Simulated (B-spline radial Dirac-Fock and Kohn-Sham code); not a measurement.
# Compton profile of Pa³⁶⁺

System: the Pa³⁶⁺ ion in the configuration 1s2 2s2 2p6 3s2 3p6 3d10 4s2 4p6 4d10 4f9.

Method: the impulse approximation on Dirac-Fock orbitals of the configuration average with a finite nucleus. Computed with a B-spline atomic structure program. pz is in atomic units of momentum; subshell profiles are per electron, for a selection of subshells; open shells are spread over both j values by their weights.

```csv
pz,J total,J 2p3/2,J 4p1/2,J 4f5/2,J 4f7/2
0,2.381,0.0154,0.0706,0.0433,0.0438
0.6,2.374,0.0154,0.0706,0.0433,0.0438
0.8,2.369,0.0154,0.0706,0.0433,0.0438
1,2.363,0.0154,0.0705,0.0433,0.0438
1.2,2.355,0.0154,0.0705,0.0433,0.0438
1.4,2.345,0.0154,0.0703,0.0433,0.0438
1.6,2.334,0.0154,0.0701,0.0433,0.0438
1.8,2.322,0.0154,0.0698,0.0433,0.0438
2,2.307,0.0154,0.0694,0.0433,0.0438
2.5,2.264,0.0154,0.0678,0.0433,0.0438
3,2.211,0.0154,0.0653,0.0433,0.0438
4,2.071,0.0154,0.0574,0.0431,0.0435
5,1.893,0.0154,0.0464,0.0423,0.0427
7,1.481,0.0153,0.0234,0.0378,0.0380
10,0.9532,0.0150,0.00700,0.0249,0.0247
15,0.5017,0.0139,0.00515,0.00808,0.00782
20,0.2949,0.0120,0.00262,0.00221,0.00209
30,0.1203,0.00744,0.000364,0.000178,0.000161
40,0.05784,0.00390,0.000307,1.95e-05,1.69e-05
60,0.01900,0.000932,0.000144,< 1e-6,< 1e-6
100,0.004464,7.13e-05,1.89e-05,< 1e-6,< 1e-6
```

J(0) = 2.381. The 4d5/2 subshell gives the largest part, 14 %.

Mean momentum ⟨p⟩ by subshell (a.u.): 1s1/2 109, 2s1/2 38.8, 2p1/2 50.3, 2p3/2 40.8, 3s1/2 19.3, 3p1/2 23.0, 3p3/2 20.2, 3d3/2 24.2, 3d5/2 23.3, 4s1/2 10.7, 4p1/2 12.0, 4p3/2 11.0, 4d3/2 12.4, 4d5/2 12.0, 4f5/2 13.4, 4f7/2 13.2.
